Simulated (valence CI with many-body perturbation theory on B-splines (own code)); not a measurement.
Forbidden lines of Md27+

Calculated by valence CI with perturbative core correlation (CI+MBPT): six valence electrons over a frozen Dirac-Fock core [Xe] 4f14, radial functions for each j: 7 s, 7 p, 8 d, 6 f, 4 g, 1 h, with the one-electron correlation potential Σ1, the two-electron term Σ2, the three-electron term Σ3, Breit, model QED; selected CI, second order for the rest, scaled by the run's own slope (own B-spline code, finite nucleus).

No measured spectrum was set against this ion. As an estimate, large intervals hold to a few tenths of a per cent, small ones and those within an open d or f shell to about a per cent. Not all symmetries were solved, so the list stops early. Among the levels kept, up to 530 cm⁻¹ of a level comes from second order outside the variational space, and about a tenth of that is noise between levels of different J, which matters for small intervals. Only levels of the ground parity were solved; by the run's estimate the other parity begins above the list, which can be wrong where configurations are misplaced.

Lines 1 to 5 of 5 in falling wavelength, among levels below 149210 cm⁻¹, chosen from the decays that carry over 1 % of a level's rate. Wavelengths and rates use the calculated energies. Electric multipoles are in the length gauge, E1 and E2 with the static RPA response of the core. Weak lines are less certain than strong ones. Lines between different terms over intervals too small for the method are left out, as are lines whose strength nearly cancels.

Levels are named by their leading jj configuration (3d3/2^4 stands for four electrons in 3d with j = 3/2), which in mixed levels can hold well under half, so a name can repeat and another be missing.

```tsv
λ vac (Å)	Upper	Lower	Type	A (s⁻¹)	Branch %
6670	(5d3/2^4 5d5/2^2) J=2	(5d3/2^4 5d5/2^2) J=4	E2	2.95e-03	100.0
2654	(5d3/2^4 5d5/2^2) J=0	(5d3/2^4 5d5/2^2) J=2	E2	1.10e+00	100.0
804.1	(5d3/2^3 5d5/2^3) J=3	(5d3/2^4 5d5/2^2) J=2	M1	1.82e+04	25.9
717.6	(5d3/2^3 5d5/2^3) J=3	(5d3/2^4 5d5/2^2) J=4	M1	5.19e+04	74.0
698.3	(5d3/2^3 5d5/2^3) J=4	(5d3/2^4 5d5/2^2) J=4	M1	6.46e+04	100.0
```

Timing: the calculation behind this took 36 min of wall time on one thread of Intel Xeon at 2.3 GHz. The host was shared with other jobs, which can slow a run.
